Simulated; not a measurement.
Basis sets compared for the cluster GeC₅. Charge 0, multiplicity 1. Geometry PBE-D4/def2-SVP. The program on 4 threads of Arm Neoverse V2 on a shared host; times are rough, and most runs start from earlier orbitals.

```xyz
6

Ge   -1.871    1.058   -0.801
C    -0.511    0.725    0.534
C     0.677   -0.789   -0.411
C     0.583    0.076    0.951
C    -0.410   -0.204   -0.928
C     1.530   -0.866    0.656
```

The restricted singlet is unstable towards broken spin symmetry in Hartree–Fock (as tested in another run); at PBE-D4/def2-SVP, PBE-D4/def2-TZVP, PBE0-D4/def2-SVP, PBE0-D4/def2-TZVP this wasn't settled. Another isomer (singlet) lies 0.74 eV lower at PBE0-D4/def2-TZVP; other spin states weren't run for this one.

Binding counts from free atoms (Ge triplet, C triplet) in the same basis, without a counterpoise term.

```tsv
level	functions	energy (Eh)	HOMO (eV)	LUMO (eV)	binding per atom (eV)	wall time
PBE-D4/def2-SVP	102	-2266.2755	-6.11	-4.08	5.34	0.8 s
PBE0-D4/def2-SVP	102	-2266.3110	-7.33	-3.25	5.05	1.1 s
```

Question: Estimate the rows for PBE-D4/def2-TZVP (with forces), PBE0-D4/def2-TZVP.

Answer: 
```tsv
level	functions	energy (Eh)	HOMO (eV)	LUMO (eV)	binding per atom (eV)	wall time
PBE-D4/def2-TZVP (with forces)	203	-2266.7421	-6.09	-4.15	5.26	1.9 s
PBE0-D4/def2-TZVP	203	-2266.7788	-7.24	-3.27	4.97	2.7 s
```
